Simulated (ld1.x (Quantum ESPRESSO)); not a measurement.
# Plane-wave convergence, RRKJ potential for Pa (Z = 91)

| Property | Result |
| --- | --- |
| Element | Pa |
| Generator | ld1.x (Quantum ESPRESSO) 7.5 |
| Type | norm-conserving RRKJ (Kleinman–Bylander form) |
| Functional | PBE |
| Relativity | scalar-relativistic |
| Frozen core | [Xe] 4f14 5d10 6s2 |
| Valence charge | 11 |
| Reference configuration | 5f2 6p6 6d1 7s2 7p0 |
| Partial waves | 6p (bound): rc 2.20 bohr; 6d (bound): rc 2.85 bohr; 5f (bound): rc 1.90 bohr; 7s (bound): rc 3.15 bohr |
| Local potential | the s channel |
| Core correction | Bessel-smoothed model core inside 1.20 bohr |
| rho0 | 0.001 |

The pseudo-atom Hamiltonian at the reference potential is diagonalised in spherical Bessel functions j_l(qr) that vanish at 20 bohr, with q² up to the cutoff. All-electron valence levels (Ry): 6p -1.6463, 7p -0.0856, 6d -0.1739, 5f -0.1726, 7s -0.3059.

Problem. How do the lowest levels (Ry) of each channel move with the cutoff, and are there ghosts?

Solution.

```csv
cutoff (Ry),p #1,p #2,d #1,d #2,f #1,f #2,s #1,Σ f·Δε (mRy)
8,-1.4803,-0.0657,-0.1708,0.0477,0.0924,0.1998,-0.3052,1530.5
12,-1.5142,-0.0672,-0.1718,0.0476,0.0924,0.1998,-0.3054,1325.8
18,-1.6074,-0.0690,-0.1736,0.0475,0.0924,0.1994,-0.3058,764.0
25,-1.6434,-0.0696,-0.1739,0.0475,0.0922,0.1977,-0.3058,547.3
40,-1.6461,-0.0697,-0.1739,0.0475,-0.0692,0.0935,-0.3059,208.2
50,-1.6463,-0.0697,-0.1739,0.0475,-0.1644,0.0931,-0.3059,16.8
60,-1.6463,-0.0697,-0.1739,0.0475,-0.1723,0.0931,-0.3059,1.0
80,-1.6463,-0.0697,-0.1739,0.0475,-0.1726,0.0931,-0.3059,0.2
400,-1.6463,-0.0697,-0.1739,0.0475,-0.1727,0.0931,-0.3059,0.0
```

Result: no extra level below or beside the all-electron valence levels (p, d, f, s tested); 10 mRy is reached at 55 Ry and 1 mRy at 60 Ry.

Its largest configuration-test error is -303 meV.

The calculation behind this took 4.8 s of wall time on one thread (processor not recorded).
